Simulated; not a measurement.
The fermium ion Fm10+, configuration [Xe] 4f14 5d10 5f(5/2: 6, 7/2: 0) 6s1 6p(1/2: 2, 3/2: 3) (not the ground configuration). All-electron calculation, Dirac Kohn-Sham, relativistic LDA (MacDonald-Vosko exchange, VWN5 correlation), spin-unpolarised, spherical densities, finite nucleus; Fermi nuclear charge, rms radius 5.89 fm (estimated from 0.836 A^(1/3) + 0.57 fm). Program: a radial shooting solver on a logarithmic mesh with Libxc functionals.

Normalised radial functions P(r) = r R(r) (large component), r in bohr:

r,5d5/2,5f5/2
0.0007715,0.0000,0.0000
0.000891,0.0000,0.0000
0.001029,0.0000,0.0000
0.001188,0.0000,0.0000
0.001362,0.0001,0.0000
0.001572,0.0001,0.0000
0.001816,0.0001,0.0000
0.002097,0.0002,0.0000
0.002422,0.0003,0.0000
0.002797,0.0004,0.0000
0.00323,0.0007,0.0000
0.003731,0.0010,0.0000
0.004309,0.0015,0.0000
0.004976,0.0022,0.0000
0.005747,0.0033,0.0000
0.006637,0.0048,0.0001
0.007604,0.0069,0.0001
0.008781,0.0101,0.0002
0.01014,0.0148,0.0003
0.01171,0.0213,0.0006
0.01353,0.0306,0.0009
0.01562,0.0435,0.0015
0.01804,0.0611,0.0025
0.02083,0.0849,0.0040
0.02406,0.1163,0.0064
0.02779,0.1566,0.0101
0.03209,0.2071,0.0159
0.03706,0.2676,0.0247
0.0428,0.3369,0.0379
0.04904,0.4066,0.0560
0.05664,0.4783,0.0829
0.06541,0.5367,0.1202
0.07554,0.5668,0.1700
0.08724,0.5514,0.2338
0.1007,0.4737,0.3114
0.1164,0.3233,0.3995
0.1344,0.1020,0.4911
0.1552,-0.1696,0.5740
0.1792,-0.4495,0.6315
0.207,-0.6783,0.6439
0.239,-0.7908,0.5923
0.2761,-0.7355,0.4637
0.3163,-0.5119,0.2692
0.3653,-0.1188,-0.0027
0.4218,0.3643,-0.3159
0.4872,0.8356,-0.6308
0.5626,1.1924,-0.9024
0.6498,1.3647,-1.0910
0.7504,1.3372,-1.1725
0.8667,1.1494,-1.1443
1.001,0.8744,-1.0234
1.156,0.5888,-0.8407
1.335,0.3489,-0.6321
1.542,0.1799,-0.4315
1.766,0.0834,-0.2722
2.04,0.0311,-0.1479
2.356,0.0095,-0.0695
2.721,0.0023,-0.0276
3.142,0.0004,-0.0090
3.629,0.0001,-0.0023
4.191,0.0000,-0.0005

5d5/2: eigenvalue -300.26 eV, 2 radial nodes at r = 0.142, 0.379 bohr, <r> = 0.737 bohr, 90 % of the charge inside 1.06 bohr. 5f5/2: eigenvalue -168.50 eV, 1 radial node at r = 0.365 bohr, <r> = 0.894 bohr, 90 % of the charge inside 1.34 bohr.

Timing: the run behind this took 0.24 s (wall time) on one thread (processor not recorded).
